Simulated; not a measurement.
Species: Kr3+. Configuration: [Ar] 3d10 4s2 4p3 (the NIST ground configuration). Calculated with a radial shooting solver on a logarithmic mesh with Libxc functionals: Dirac Kohn-Sham, PBE, spin-unpolarised, spherical densities, finite nucleus; open shells are shared between the two j in proportion to 2j + 1; Fermi nuclear charge, rms radius 4.1884 fm.

Unscreened Slater integrals over Kohn-Sham orbitals (cm^-1). Large and small components are both included.

\begin{tabular}{lr}
integral & value \\ \hline
F0(4p3/2,4p3/2) & 118190 \\
F2(4p3/2,4p3/2) & 62719 \\
F0(4p3/2,4p1/2) & 119130 \\
G2(4p3/2,4p1/2) & 63148 \\
F0(4p3/2,4s1/2) & 125530 \\
G1(4p3/2,4s1/2) & 84549 \\
F0(4p3/2,3d5/2) & 152640 \\
F2(4p3/2,3d5/2) & 33733 \\
G1(4p3/2,3d5/2) & 11374 \\
G3(4p3/2,3d5/2) & 10630 \\
F0(4p1/2,4p1/2) & 120100 \\
F0(4p1/2,4s1/2) & 126710 \\
G1(4p1/2,4s1/2) & 86030 \\
F0(4p1/2,3d5/2) & 154880 \\
G3(4p1/2,3d5/2) & 11031 \\
F0(4s1/2,4s1/2) & 134760 \\
F0(4s1/2,3d5/2) & 171020 \\
G2(4s1/2,3d5/2) & 15086 \\
F0(3d5/2,3d5/2) & 362220 \\
F2(3d5/2,3d5/2) & 174320 \\
F4(3d5/2,3d5/2) & 109850 \\
\end{tabular}

Run time: the run behind this took 0.1 s of wall time on one thread (processor not recorded).
